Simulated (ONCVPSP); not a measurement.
**Logarithmic derivatives: neptunium (Np), ONCV**

| Property | Result |
| --- | --- |
| Element | neptunium |
| Generator | ONCVPSP 4.0.1 |
| Type | optimised norm-conserving Vanderbilt (ONCV) |
| Functional | PBE |
| Relativity | scalar-relativistic |
| Frozen core | [Xe] 4f14 5d10 |
| Valence charge | 15 |
| Reference configuration | 5f4 6s2 6p6 6d1 7s0.5 (charge +1.5) |
| Partial waves | 6s+7s: rc 2.45 bohr, ncon 5, nbas 8, qcut 4.5 1/bohr, 2 projectors; 6p: rc 1.80 bohr, ncon 3, nbas 7, qcut 4 1/bohr, 2 projectors, debl 0.7 Ha; 6d: rc 2.95 bohr, ncon 4, nbas 7, qcut 2.7 1/bohr, 2 projectors, debl 2.2 Ha; 5f: rc 1.55 bohr, ncon 3, nbas 7, qcut 11.6 1/bohr, 2 projectors, debl 2 Ha |
| Local potential | polynomial inside 1.25 bohr (lpopt 5, dvloc0 6 Ha) |
| Core correction | none |

In the p channel the program set the typed energies aside and used -1.235, 0.250 Ha.

The phase is arctan(r·R′/R) of the radial function R(r), unwrapped; energies in Ha, scanned from -4 to 5 Ha. A pole is an energy at which the radial function vanishes at the test radius. The pseudo phase is shifted by a multiple of π to meet the all-electron one at the reference energy, and phase errors are pseudo minus all-electron; the curves can meet again beyond the range given. Levels narrower than the energy grid can be missing from the lists of poles. Where the grid stepped over a known ghost or core level, its pole and its step of π were put in at the level’s energy.

**Question.** For each channel, where are the poles, and over which energies does the pseudopotential scatter like the atom?

**Answer.**

```json
{"channel": "s", "radius (bohr)": "2.49", "reference energy (Ha)": "-0.45", "poles, all-electron": "-2.06, 2.35", "poles, pseudo": "-2.06, -1.14, 2.35", "unbroken range about the reference energy with phases within 0.05 rad": "-1.1 to 4.4", "phase error 1 Ha above the reference energy (rad)": "+0.001"}
{"channel": "p", "radius (bohr)": "1.83", "reference energy (Ha)": "-1.24", "poles, all-electron": "0.85", "poles, pseudo": "0.84, 3.50", "unbroken range about the reference energy with phases within 0.05 rad": "below 2.8", "phase error 1 Ha above the reference energy (rad)": "+0.000"}
{"channel": "d", "radius (bohr)": "3.00", "reference energy (Ha)": "-0.40", "poles, all-electron": "0.07, 3.10", "poles, pseudo": "0.07, 3.09", "unbroken range about the reference energy with phases within 0.05 rad": "below 4.4", "phase error 1 Ha above the reference energy (rad)": "-0.000"}
{"channel": "f", "radius (bohr)": "1.57", "reference energy (Ha)": "-0.51", "poles, all-electron": "0.62", "poles, pseudo": "0.62", "unbroken range about the reference energy with phases within 0.05 rad": "the whole range", "phase error 1 Ha above the reference energy (rad)": "+0.000"}
```

Note: ghosts flagged at negative energy: s at -31.0 eV; GHOST(+) flagged for p at 92.6 eV. A true bound ghost makes a file unfit for plane-wave use.

Phases in the d channel:

```
E (Ha)  all-electron  pseudo
 -3.98         1.427   1.426
 -3.74         1.420   1.420
 -3.50         1.413   1.413
 -3.26         1.405   1.405
 -3.02         1.396   1.396
 -2.78         1.385   1.385
 -2.54         1.372   1.372
 -2.30         1.356   1.356
 -2.06         1.336   1.336
 -1.82         1.308   1.308
 -1.58         1.269   1.269
 -1.34         1.209   1.208
 -1.10         1.097   1.097
 -0.86         0.825   0.825
 -0.62        -0.139  -0.140
 -0.38        -1.152  -1.152
 -0.14        -1.449  -1.449
  0.10        -1.585  -1.585
  0.34        -1.683  -1.683
  0.58        -1.789  -1.790
  0.82        -1.960  -1.961
  1.06        -2.399  -2.401
  1.30        -3.588  -3.590
  1.54        -4.238  -4.238
  1.78        -4.445  -4.445
  2.02        -4.543  -4.543
  2.26        -4.601  -4.601
  2.50        -4.642  -4.642
  2.74        -4.673  -4.674
  2.98        -4.700  -4.701
  3.22        -4.724  -4.726
  3.46        -4.748  -4.751
  3.70        -4.775  -4.779
  3.94        -4.806  -4.815
  4.18        -4.848  -4.866
  4.42        -4.912  -4.958
  4.66        -5.037  -5.199
  4.90        -5.394  -6.389
```

The phases are scanned on a grid, which can step over a narrow ghost, so a range of agreement may be shorter than given.

Timing: the ONCVPSP run behind this took 5.1 s (wall time) on one thread (processor not recorded).
